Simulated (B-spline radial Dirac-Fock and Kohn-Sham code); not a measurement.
**Binding energies of Po²⁺ in different valence configurations**

Model: Dirac-Fock (average of configuration) total-energy differences with a finite nucleus, the Breit interaction including its frequency dependence, and self-energy and vacuum-polarisation corrections. Program: a radial atomic solver. The model has no electron correlation.

Reference: the tabulated ground configuration [Xe] 4f14 5d10 6s2 6p2, with 3p1/2 3877.1 eV, 3d3/2 2822.8 eV, 3d5/2 2708.3 eV, 4s 1022.6 eV, 5p3/2 133.7 eV, 5d3/2 60.58 eV, Kα1 79284.9 eV, Kβ1 89796.2 eV, Lα1 11129.1 eV, Lβ2 13336.3 eV.

Shifts from the reference in eV.

```tsv
configuration	average energy	3p1/2	3d3/2	3d5/2	4s	5p3/2	5d3/2	Kα1	Kβ1	Lα1	Lβ2
[Xe] 4f14 5d10 6s1 6p3	+12.54	+1.78	+1.80	+1.80	+1.65	+1.72	+1.61	-0.03	-0.05	-0.01	-0.02
```

Values without a named source are computed, but for edge energies of neutral atoms, which are taken from tables.
